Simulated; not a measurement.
Program: an electronic-structure code.

The input (input.yaml):

```yaml
crystal:
  lattice:
    - [8.1, 0.0, 0.0]
    - [0.0, 8.1, 0.0]
    - [0.0, 0.0, 8.1]
  atoms:
    - { symbol: Al, position: [0.50446301, 0.00443549, -0.00016523] }
    - { symbol: Al, position: [0.7455047, 0.2454773, -0.00016919] }
    - { symbol: Al, position: [0.7490223, 0.00091406, 0.25088741] }
    - { symbol: Al, position: [-0.00134033, 0.00330965, 0.00125931] }
    - { symbol: Al, position: [0.251298, 0.24658211, 0.00125041] }
    - { symbol: Al, position: [0.50334165, 0.49863521, 0.0012602] }
    - { symbol: Al, position: [0.74661349, 0.75127353, 0.0012493] }
    - { symbol: Al, position: [0.24988516, 0.00444475, 0.2544168] }
    - { symbol: Al, position: [0.50094189, 0.24899405, 0.25088926] }
    - { symbol: Al, position: [0.74548574, 0.50005987, 0.25442188] }
    - { symbol: Al, position: [0.5009434, 0.00091739, 0.49896494] }
    - { symbol: Al, position: [0.74901694, 0.2489905, 0.49896292] }
    - { symbol: Al, position: [0.74548366, 0.0044519, 0.75003626] }
    - { symbol: Al, position: [-0.01057318, 0.48941499, 0.01052436] }
    - { symbol: Al, position: [0.26050605, 0.76049312, 0.01047917] }
    - { symbol: Al, position: [8.512e-05, 0.24546315, 0.25441728] }
    - { symbol: Al, position: [0.25131629, 0.49862673, 0.25327422] }
    - { symbol: Al, position: [0.50446765, 0.74986008, 0.25441225] }
    - { symbol: Al, position: [8.739e-05, 0.00444249, 0.4954379] }
    - { symbol: Al, position: [0.24987645, 0.24547374, 0.49544598] }
    - { symbol: Al, position: [0.5044717, 0.50006466, 0.4954363] }
    - { symbol: Al, position: [0.74550285, 0.74985389, 0.49544767] }
    - { symbol: Al, position: [0.25131665, 0.00330662, 0.74860183] }
    - { symbol: Al, position: [0.50447625, 0.24545959, 0.75003878] }
    - { symbol: Al, position: [0.74662151, 0.49862691, 0.74860259] }
    - { symbol: Al, position: [-0.00134464, 0.75128787, 0.25327558] }
    - { symbol: Al, position: [-0.0013412, 0.49863505, 0.49655608] }
    - { symbol: Al, position: [0.25129859, 0.75127509, 0.49655111] }
    - { symbol: Al, position: [-0.00134535, 0.24658894, 0.74860662] }
    - { symbol: Al, position: [0.26058997, 0.48937601, 0.73936366] }
    - { symbol: Al, position: [0.5033399, 0.75128899, 0.74860602] }
    - { symbol: Al, position: [-0.01059323, 0.76055861, 0.739383] }
    - { symbol: O, position: [0.12497222, 0.62492434, 0.87487642] }
basis:
  ecutwfc: 420.0
kpoints:
  mp_grid: { grid: [2, 2, 2] }
hamiltonian:
  xc: pbesol
  pseudopotentials: { kind: paw, paw: { folder: soft_1 } }
scf:
  occupations: { method: fermi_dirac, width: 0.15 }
  lower_state_search: "off"
  max_iter: 62
neb:
  images: 3
  f_tol: 0.05
  max_iterations: 8
  order_check: false
  max_displacement: 0.5
  optimiser: quickmin
  final_atoms:
    - { symbol: Al, position: [0.50433883, -0.00433183, -0.00015784] }
    - { symbol: Al, position: [0.74645476, 0.24885149, 0.00121607] }
    - { symbol: Al, position: [0.74889136, -0.00078877, 0.25086036] }
    - { symbol: Al, position: [-0.00148556, -0.00316024, 0.00126432] }
    - { symbol: Al, position: [0.26034933, 0.23965424, 0.01038569] }
    - { symbol: Al, position: [0.50316889, 0.501492, 0.00126462] }
    - { symbol: Al, position: [0.74537748, 0.75462968, -0.00019022] }
    - { symbol: Al, position: [0.24977381, -0.00431784, 0.25439955] }
    - { symbol: Al, position: [0.50432355, 0.25023262, 0.25439826] }
    - { symbol: Al, position: [0.7453367, 0.50005154, 0.25441149] }
    - { symbol: Al, position: [0.50078587, -0.00077951, 0.49896874] }
    - { symbol: Al, position: [0.74537761, 0.2502536, 0.49545402] }
    - { symbol: Al, position: [0.74533804, -0.0043258, 0.75001446] }
    - { symbol: Al, position: [-0.01072627, 0.51072786, 0.010595] }
    - { symbol: Al, position: [0.25115501, 0.7535529, 0.00121664] }
    - { symbol: Al, position: [-0.00147362, 0.2488165, 0.25326445] }
    - { symbol: Al, position: [0.2511909, 0.50148117, 0.25326402] }
    - { symbol: Al, position: [0.50079588, 0.75111612, 0.25086111] }
    - { symbol: Al, position: [-5.691e-05, -0.00434115, 0.49539722] }
    - { symbol: Al, position: [0.25114676, 0.24885913, 0.49654035] }
    - { symbol: Al, position: [0.50434872, 0.50006278, 0.49539687] }
    - { symbol: Al, position: [0.74887976, 0.75112724, 0.49895067] }
    - { symbol: Al, position: [0.25118576, -0.0031625, 0.74859394] }
    - { symbol: Al, position: [0.50317157, 0.24882134, 0.74859506] }
    - { symbol: Al, position: [0.74647102, 0.50147997, 0.74859023] }
    - { symbol: Al, position: [-4.473e-05, 0.75466883, 0.25441] }
    - { symbol: Al, position: [-0.00148544, 0.50149163, 0.49655916] }
    - { symbol: Al, position: [0.24975195, 0.75462972, 0.49545387] }
    - { symbol: Al, position: [-0.01066852, 0.23949621, 0.73935197] }
    - { symbol: Al, position: [0.26051249, 0.51067562, 0.73934643] }
    - { symbol: Al, position: [0.50433187, 0.75466785, 0.75001541] }
    - { symbol: Al, position: [-0.00147263, 0.75353708, 0.74859134] }
    - { symbol: O, position: [0.12475131, 0.37526154, 0.87488593] }
```

Launched with:

```bash
$ dft run input.yaml --threads 2 --pin off --max-ram 5120MiB --backend cpu --events-out ev --progress --plain --runs-dir out
```

Task: What happens when this is run?

Result: The program refused the input.

```
Error: YAML parse error: error: line 57 column 14: unknown variant `quickmin`, expected one of quadratic_models, fire, lbfgs
  --> <input>:57:14
   |
55 |   order_check: false
56 |   max_displacement: 0.5
57 |   optimiser: quickmin
   |              ^ unknown variant `quickmin`, expected one of quadratic_models, fire, lbfgs
58 |   final_atoms:
59 |     - { symbol: Al, position: [0.50433883, -0.00433183, -0.00015784] }
```

The PBEsol path search behind this (33 atoms in its input) lasted 0.02 s of wall time on 2 threads of Arm Neoverse V2. The host was shared, and the program was a development build.
